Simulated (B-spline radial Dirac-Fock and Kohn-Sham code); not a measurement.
Levels of muonic ¹⁸⁰Hf

Nucleus: ¹⁸⁰Hf, uniformly charged sphere, rms radius 5.347 fm (measured, Angeli and Marinova 2013).

Calculated with an atomic code on a B-spline grid, using the Dirac equation of a negative muon with reduced mass in the field of a spherical finite nucleus, with the Uehling potential to all orders; nuclear polarisation, deformation, hyperfine structure, self-energy, higher-order vacuum polarisation, relativistic recoil and electron screening are left out. For strongly deformed nuclei the low levels mix with nuclear rotations, which this model lacks.

```csv
level,binding (keV),"point nucleus, no QED (keV)",vacuum polarisation (keV),⟨r⟩ (fm)
1s1/2,8800,15750,56.545,8.7
2s1/2,2874,4014,15.081,26.8
2p1/2,3747,4014,24.571,17.3
2p3/2,3615,3709,22.666,18.0
3s1/2,1390,1749,5.672,55.7
3p1/2,1659,1749,8.012,43.3
3p3/2,1624,1658,7.604,44.3
3d3/2,1664,1658,7.377,35.9
3d5/2,1639,1632,6.997,36.7
4d3/2,933.7,931.3,3.157,72.4
4d5/2,923.0,920.2,3.012,73.4
4f5/2,922.8,920.2,2.602,62.8
4f7/2,917.4,914.9,2.543,63.4
5f5/2,590.3,589.0,1.291,110.2
5f7/2,587.5,586.2,1.262,110.9
5g7/2,587.3,586.2,1.071,96.7
5g9/2,585.7,584.6,1.058,97.1
6g7/2,407.8,407.2,0.585,154.9
6g9/2,406.8,406.3,0.578,155.4
6h9/2,406.7,406.3,0.478,137.7
6h11/2,406.1,405.6,0.474,138.0
```

**Question.** By how much does the finite nuclear size lower the 1s binding energy?

**Answer.** By 7006 keV, 44.49 % of the point-nucleus value (point value plus vacuum polarisation less the binding energy). The 1s orbit has ⟨r⟩ = 8.7 fm.
